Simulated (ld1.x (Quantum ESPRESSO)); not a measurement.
**In (Z = 49): RRKJ pseudisation with PBE, fully relativistic reference atom.**

- Element: In (Z = 49)
- Generator: ld1.x (Quantum ESPRESSO) 7.5
- Type: norm-conserving RRKJ (Kleinman–Bylander form)
- Functional: PBE
- Relativity: fully relativistic
- Frozen core: [Kr]
- Valence charge: 13
- Reference configuration: 4d10 5s1 5p0 (charge +2)
- Partial waves: 5s (bound): rc 0.80 bohr; 5p (bound, empty): rc 0.85 bohr; 4d (bound): rc 1.50 bohr
- Local potential: the d channel
- Core correction: none
- rho0: 0.01

Open shells are filled in proportion to 2j + 1 (rel_dist='average').

All-electron outer shells of the reference configuration (PBE, scalar-relativistic, ld1.x):

```
shell  level (eV)  outermost node (bohr)  outermost maximum (bohr)
   4p      -96.19                   0.42                      0.82
   4d      -36.53                   0.40                      0.94
   5s      -23.67                   1.02                      2.06
   5p      -16.22                   1.13                      2.45
```

Problem. Does the generator finish with these settings?

Solution. No. ld1.x (Quantum ESPRESSO) 7.5 stopped with "compute_phi: phi has nodes before r_c": the RRKJ expansion in Bessel functions gave a pseudo-wave with a node inside its radius. The 5s radius of 0.80 bohr lies inside the outermost node of the all-electron wave at 1.02 bohr; The 5p radius of 0.85 bohr lies inside the outermost node of the all-electron wave at 1.13 bohr. Before that it printed "This function has    1 nodes for 0 < r <    0.805".

Time and hardware: the calculation behind this lasted 0.79 s of wall time on one thread (processor not recorded).
